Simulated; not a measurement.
Results at the PBE0-D4/def2-TZVP geometry: HOMO energy (PBE/def2-TZVPP) -7.44 eV; LUMO energy (B3LYP/def2-TZVPP) -3.65 eV; LUMO energy (PBE/def2-TZVPP) -4.22 eV.

**Question.** Which molecule gave them?
A. `FC(F)(F)C1=CC(C(F)(F)F)=[O+][Ga-]([F])([Cl])[O]1`
B. `[F][Zn-]1[O]C(C(F)(F)F)=CC(C(F)(F)F)=[O+]1`
C. `CC1=CC(C(F)(F)F)=[O+][Ti-]([OH])([F])([Cl])[O]1`
D. `O[B-]1(O)OC=CC=[O+]1`

**Answer.** B. The others give `O[B-]1(O)OC=CC=[O+]1`: -6.31, -2.48, -3.14; `CC1=CC(C(F)(F)F)=[O+][Ti-]([OH])([F])([Cl])[O]1`: -7.10, -3.21, -3.77; `FC(F)(F)C1=CC(C(F)(F)F)=[O+][Ga-]([F])([Cl])[O]1`: -7.82, -4.05, -4.60.

B3LYP here is the variant with VWN-RPA as its local correlation; programs differ in this.

Wall time of a run on species here: PBE0-D4/def2-TZVP vibrational analysis, 2.5 min. It ran on one NVIDIA H100 GPU, with 11 threads (processor not recorded). Development build of the program.
